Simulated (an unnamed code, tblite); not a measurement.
Forces on trans-PdI2(PEt3)2 (C₁₂H₃₀I₂P₂Pd) at its PBE-D4/def2-SVP geometry. Total charge 0; singlet.

In the def2 sets I, Pd take a core potential; there is no spin–orbit coupling. The xTB rows come from tblite. Single mean-field runs in def2-TZVP are fitted with def2-universal-jkfit.

GFN1-xTB (tblite), largest force 1.76 eV/Å:

```xyz
47
positions Å, forces eV/Å
C     0.649    2.288   -2.723   -0.460    0.187   -0.500
C     2.110    2.623   -2.423    0.501    0.229    0.065
C     1.320   -0.494   -3.246    0.110   -0.217    0.231
C     1.411   -0.192   -4.742    0.136   -0.040   -0.649
C    -1.500    0.350   -3.065    0.170   -0.208   -0.624
C    -2.621    1.090   -2.332   -0.393    0.241    0.188
C     1.020   -2.154    2.623   -0.384   -0.470    0.388
C     2.473   -1.721    2.413    0.505    0.096   -0.049
C     0.044    0.415    3.615    0.041    0.346   -0.143
C    -0.003   -0.148    5.036   -0.003   -0.051    0.683
C    -1.846   -1.563    2.567    0.163   -0.583    0.399
C    -3.005   -0.615    2.251   -0.417    0.286   -0.074
I    -0.419   -2.566   -0.763    0.119    0.654    0.215
I     0.052    2.498    0.786    0.027   -0.527   -0.164
P     0.155    0.561   -2.256    0.039   -0.376    1.679
P    -0.189   -0.805    2.235    0.174    0.714   -1.601
Pd    0.000   -0.040    0.017   -0.090   -0.008    0.016
H     0.417    2.409   -3.803    0.249    0.191    0.467
H    -0.024    2.964   -2.158    0.400   -0.143   -0.223
H     2.814    2.000   -3.012   -0.443    0.279    0.311
H     2.321    3.684   -2.668   -0.172   -0.508    0.097
H     2.334    2.480   -1.347   -0.203    0.024   -0.483
H     0.996   -1.538   -3.055    0.167    0.321   -0.262
H     2.309   -0.395   -2.750   -0.336   -0.052   -0.404
H     0.431   -0.303   -5.249    0.461    0.054    0.363
H     1.784    0.832   -4.947   -0.205   -0.530    0.219
H     2.112   -0.899   -5.231   -0.315    0.313    0.301
H    -1.418    0.682   -4.122   -0.290   -0.138    0.460
H    -1.687   -0.745   -3.066   -0.115    0.496   -0.022
H    -2.450    2.185   -2.302    0.004   -0.583   -0.081
H    -3.596    0.915   -2.832    0.512    0.037    0.233
H    -2.703    0.741   -1.283    0.085    0.102   -0.494
H     0.838   -2.500    3.663    0.314    0.029   -0.468
H     0.758   -2.990    1.941    0.288    0.254    0.278
H     2.760   -0.882    3.079   -0.249   -0.444   -0.318
H     3.166   -2.562    2.617   -0.402    0.376   -0.103
H     2.635   -1.392    1.366   -0.142   -0.164    0.486
H    -0.726    1.198    3.457    0.280   -0.298    0.257
H     1.006    0.930    3.410   -0.354   -0.218    0.281
H    -0.963   -0.657    5.258    0.491    0.285   -0.232
H     0.815   -0.871    5.231   -0.411    0.398   -0.213
H     0.106    0.673    5.774   -0.043   -0.344   -0.402
H    -1.888   -2.464    1.919   -0.192    0.365    0.263
H    -1.871   -1.910    3.623   -0.244    0.143   -0.491
H    -2.974   -0.301    1.188    0.036   -0.192    0.484
H    -3.979   -1.112    2.435    0.518    0.191   -0.097
H    -2.975    0.304    2.870    0.071   -0.520   -0.269
```

GFN2-xTB (tblite), largest force 0.68 eV/Å:

```
C -0.341 0.120 -0.265
C 0.374 0.112 0.052
C -0.009 -0.221 0.223
C 0.032 0.053 -0.483
C 0.152 -0.185 -0.371
C -0.223 0.264 0.074
C -0.331 -0.339 0.177
C 0.328 0.112 0.055
C 0.015 0.257 -0.146
C -0.007 -0.129 0.458
C 0.172 -0.441 0.188
C -0.260 0.245 0.042
I 0.041 0.596 0.184
I -0.080 -0.572 -0.130
P 0.145 0.109 0.445
P 0.107 0.401 -0.318
Pd -0.224 -0.098 -0.020
H 0.161 -0.034 0.454
H 0.347 -0.202 -0.280
H -0.457 0.311 0.342
H -0.183 -0.602 0.158
H -0.123 0.035 -0.591
H 0.146 0.388 -0.351
H -0.310 0.040 -0.263
H 0.542 0.033 0.387
H -0.211 -0.593 0.217
H -0.387 0.369 0.356
H -0.090 -0.070 0.485
H -0.044 0.447 -0.010
H -0.017 -0.608 -0.076
H 0.570 0.049 0.312
H 0.116 0.044 -0.341
H 0.139 0.166 -0.453
H 0.246 0.263 0.324
H -0.243 -0.460 -0.341
H -0.433 0.453 -0.157
H -0.149 -0.108 0.359
H 0.185 -0.383 0.237
H -0.270 -0.299 0.222
H 0.545 0.334 -0.221
H -0.450 0.455 -0.197
H -0.056 -0.417 -0.489
H -0.141 0.349 0.286
H -0.040 0.205 -0.465
H 0.076 -0.159 0.372
H 0.583 0.249 -0.148
H 0.059 -0.538 -0.295
```

PBE-D4/def2-TZVP (unnamed code), largest force 0.32 eV/Å:

```
C -0.255 0.031 -0.075
C 0.242 0.054 0.072
C 0.059 -0.133 0.249
C 0.010 0.053 -0.276
C 0.127 -0.152 -0.184
C -0.178 0.130 0.141
C -0.206 -0.143 0.051
C 0.234 0.077 -0.049
C 0.025 0.199 -0.199
C -0.012 -0.111 0.248
C 0.134 -0.215 0.070
C -0.182 0.168 -0.061
I 0.014 0.115 0.025
I -0.006 -0.110 -0.025
P -0.021 0.024 -0.106
P -0.017 -0.056 0.094
Pd 0.011 0.000 0.004
H 0.075 -0.031 0.273
H 0.192 -0.173 -0.147
H -0.206 0.155 0.157
H -0.069 -0.281 0.063
H -0.068 0.034 -0.300
H 0.082 0.280 -0.073
H -0.257 -0.013 -0.149
H 0.264 0.029 0.156
H -0.109 -0.277 0.076
H -0.178 0.179 0.141
H -0.036 -0.076 0.279
H 0.038 0.294 0.008
H -0.034 -0.308 -0.007
H 0.265 0.038 0.121
H 0.036 0.095 -0.296
H 0.063 0.094 -0.268
H 0.079 0.225 0.175
H -0.089 -0.226 -0.179
H -0.196 0.218 -0.050
H -0.055 -0.088 0.289
H 0.199 -0.219 0.059
H -0.252 -0.150 0.069
H 0.271 0.145 -0.078
H -0.229 0.204 -0.071
H -0.026 -0.202 -0.202
H 0.002 0.244 0.164
H -0.007 0.100 -0.275
H 0.001 -0.091 0.296
H 0.265 0.121 -0.046
H 0.002 -0.252 -0.165
```

Wall time with 47 atoms in the input: PBE-D4/def2-TZVP single point in the unnamed code, 9 s on one NVIDIA H100 GPU, with 4 threads of AMD EPYC 7R13. The hosts and some GPUs were shared, and the unnamed code was a development build.
